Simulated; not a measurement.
Results of a calculation; reference values are marked as such.
Species: Tl3+. Configuration: [Xe] 4f14 5d10. Code: a radial shooting solver on a logarithmic mesh with Libxc functionals. Model: scalar-relativistic Kohn-Sham, BLYP, spin-polarised, spherical densities, finite nucleus; Fermi nuclear charge, rms radius 5.4759 fm.

Unscreened Slater integrals over Kohn-Sham orbitals (eV). They are taken over the spin-up orbitals.

integral    value
F0(5d,5d)  18.290
F2(5d,5d)  9.5381
F4(5d,5d)  6.3473
F0(5d,5p)  20.628
F2(5d,5p)  10.324
G1(5d,5p)  12.512
G3(5d,5p)  7.7685
F0(5d,4f)  23.635
F2(5d,4f)  5.6035
F4(5d,4f)  2.6121
G1(5d,4f)  1.7194
G3(5d,4f)  1.6767
G5(5d,4f)  1.3585
F0(5p,5p)  24.331
F2(5p,5p)  13.117
F0(5p,4f)  30.037
F2(5p,4f)  9.2711
G2(5p,4f)  3.3338
G4(5p,4f)  2.8778
F0(4f,4f)  53.121
F2(4f,4f)  26.607
F4(4f,4f)  16.994
F6(4f,4f)  12.316

Cost: the run behind this needed 0.28 s of wall time on one thread (processor not recorded).
